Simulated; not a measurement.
Reactions of CH$_{7}$NSSi$_{2}$, SMILES `N=C([SiH3])S[SiH3]`.

Calculated with an electronic-structure code (gas phase, PBE0-D4/def2-TZVP geometries, no zero-point term in ΔE). CCSD(T)/CBS is the MP2 limit (def2-TZVPP, def2-QZVPP) plus CCSD(T) − MP2 in def2-TZVPP, frozen cores. This one scheme is used for every species, atoms too. Functionals use def2-TZVPP. B3LYP here is the variant with VWN-RPA as its local correlation; programs differ in this. No spin–orbit coupling; open shells (•) take unrestricted orbitals. Spin–orbit coupling would lower the free atoms: a little for C, S, Si. Bonds to Sc are less sure, by a few kJ/mol each and by 10 to 20 or more in all where they break to atoms, as the def2 sets lack core-valence functions. Scalar relativity is left out up to krypton. Each species was taken in one conformer, which may not be the lowest.

```
                                                                                reaction  B2PLYP (kJ/mol)  B3LYP-D4 (kJ/mol)  ωB97M-V (kJ/mol)  CCSD(T)/CBS(def2) (kJ/mol)
                                     `N=C([SiH3])S[SiH3]` + H₂ → `N=C[SiH3]` + `[SiH3]S`              -43                -31               -40                         -37
                       `N=C([SiH3])S[SiH3]` + `CC(N)N` → `CC(N)N[SiH3]` + `N=C([SiH3])S`                0                  2                 2                           5
                                        `N=C([SiH3])S[SiH3]` → `N=C([SiH3])S` + `[SiH2]`              277                281               279                         285
               `N=C([SiH3])S[SiH3]` + `CN[SiH2]O` → `CN([SiH3])[SiH2]O` + `N=C([SiH3])S`               -4                 -2                -3                          -3
                                              `N=C([SiH3])S[SiH3]` → `C1N[SiH2]S[SiH2]1`             -234               -227              -250                        -246
                                      `N=C([SiH3])S[SiH3]` → C• + 7 H• + N• + S• + 2 Si•             3855               3921              3929                        3912
                       `N=C([SiH3])S[SiH3]` + silanol → `N=C([SiH3])O[SiH3]` + `[SiH3]S`              -22                -18               -24                         -15
                 `N=C([SiH3])S[SiH3]` + `NC(O)(F)F` → `OC(F)(F)N[SiH3]` + `N=C([SiH3])S`               -3                  0                 0                           2
`N=C([SiH3])S[SiH3]` + `[OH][Sc]([OH])[OH]` → `[OH][Sc]([OH])[O][SiH3]` + `N=C([SiH3])S`              -72                -65               -63                         -67
                             `N=C([SiH3])S[SiH3]` + `NBF` → `FBN[SiH3]` + `N=C([SiH3])S`                4                  9                 7                           7
```

Largest T1 diagnostic: 0.016, for `[OH][Sc]([OH])[OH]`.

Wall times of runs on species here (2 to 15 atoms): CCSD(T)/def2-QZVPP single point (3 runs), 0.15 s to 2.8 min each on 2 threads; B3LYP-D4/def2-TZVPP single point (19 runs), 0.1 to 10 s each on 2 to 4 threads, plus one NVIDIA H100 GPU for one of the runs; B97M-V/def2-TZVPP single point (13 runs), 0.15 to 11 s each on 2 to 4 threads; MP2/def2-QZVPP single point (16 runs), 4.3 to 43 s each on 2 to 4 threads, plus one NVIDIA H100 GPU for one of the runs; PBE0-D4/def2-TZVP relaxation (19 runs), 0.15 s to 2.2 min each on 2 to 4 threads, plus one NVIDIA H100 GPU for one of the runs; CCSD(T)/def2-TZVPP single point (19 runs), 0.1 s to 18 min each on 2 to 4 threads, plus one NVIDIA H100 GPU for one of the runs. They ran on various AMD EPYC, Arm Neoverse and Intel Xeon processors (where recorded). Some hosts and some GPUs were shared, so the times are rough. The program was a development build.
